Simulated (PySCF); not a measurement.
# Identify the compound

Molecular formula: C4H5ClOSi. Simulated spectra:

1H NMR (400 MHz, computed): δ 7.89 (m, 1H), 7.39 (m, 1H), 6.80 (m, 1H), 5.64 (s, 2H).

13C{1H} NMR (computed): δ 154.7 (CH), 153.8 (C), 131.4 (CH), 117.1 (CH).

Level of theory: geometry: GFN2-xTB, shielding tensors at PBE0/pcSseg-1 (GIAO), in PySCF 2.14.0 with density-fitted response routines (a single conformation, in vacuum, non-relativistic Hamiltonian, fast rotation and ring inversion assumed for equivalent nuclei).

δ = σ(ref) − σ, references computed at the same level: TMS for 1H (σ = 31.72 ppm), 13C (σ = 186.93 ppm).

Which of these isomers gave the spectra?
A. O=CC1=C[SiH2][C@H]1Cl
B. Cl[SiH2]c1ccco1
C. O=C=C(Cl)/C=C/[SiH3]

## Answers

B. 

The formula gives 3 degrees of unsaturation (1 ring in the answer). 4 carbon signals for 4 carbons: no two carbons are equivalent. Carbon types of the structure: 1 × C, 3 × CH, leaving 2 H on heteroatoms. δC 154.7: aromatic CH next to the ring oxygen. δC 153.8: substituted aromatic carbon next to the ring oxygen. δC 131.4, 117.1: aromatic CH. δH 7.89: hydrogen on an aromatic CH next to the ring oxygen; it sits in the deshielding region of the aromatic ring current. δH 7.39, 6.80: hydrogen on an aromatic CH; the ring current deshields protons in the ring plane.

The others: O=C=C(Cl)/C=C/[SiH3] would give 3 signals for carbon-bound and other non-exchanging H, not 4; O=CC1=C[SiH2][C@H]1Cl would give 5 signals for carbon-bound and other non-exchanging H, not 4.

Shifts are as computed. Against solution values, carbons near 30 ppm lie about +3 ppm off and those near 130 ppm about +5 ppm. Of 1211 compounds with measured shifts, 218 miss one by over three times the rms of a fit or turn the order of signals round; such compounds aren't used in these exercises. Multiplicities follow the n + 1 count of equivalent neighbours, as no J values were calculated; m marks all less simple cases, F and P coupling included.

Run times: 3 timed runs behind this (PBE0/pcSseg-1 NMR shielding; inputs of 12 atoms) needed 17 to 29 s of wall time each, on one thread of AMD EPYC 7R43 or Arm Neoverse V2 (where recorded). Some hosts were shared, so the times are rough.
